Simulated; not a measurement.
Ti(SMe)F3 (CH₃F₃STi). Charge 0, multiplicity 1. Geometry PBE0-D4/def2-SVP; atoms count from 1.

Cartesian coordinates in Å:
```
Ti 0.900 -0.616 -1.022
S -0.632 -1.192 0.524
C -0.947 0.530 1.063
H -0.050 0.966 1.523
H -1.749 0.489 1.812
H -1.282 1.151 0.220
F 0.136 0.478 -2.134
F 1.464 -2.062 -1.778
F 2.160 0.257 -0.207
```

Q: Estimate the Mulliken populations from the PBE0/def2-TZVP orbitals of the program.

A: 
```json
{"atom": "Ti1", "charge (e)": "1.40", "d electrons": "2.03"}
{"atom": "S2", "charge (e)": "-0.29", "d electrons": "–"}
{"atom": "C3", "charge (e)": "-0.34", "d electrons": "–"}
{"atom": "H4", "charge (e)": "0.17", "d electrons": "–"}
{"atom": "H5", "charge (e)": "0.16", "d electrons": "–"}
{"atom": "H6", "charge (e)": "0.17", "d electrons": "–"}
{"atom": "F7", "charge (e)": "-0.43", "d electrons": "–"}
{"atom": "F8", "charge (e)": "-0.42", "d electrons": "–"}
{"atom": "F9", "charge (e)": "-0.43", "d electrons": "–"}
```
Mulliken values depend strongly on the basis.

Q: And the Mayer bond orders between heavy atoms (over 0.3)?

A: Ti1–S2 1.26 (2.25 Å); Ti1–F7 0.95 (1.74 Å); Ti1–F8 0.98 (1.73 Å); Ti1–F9 0.95 (1.74 Å); S2–C3 0.96 (1.83 Å).
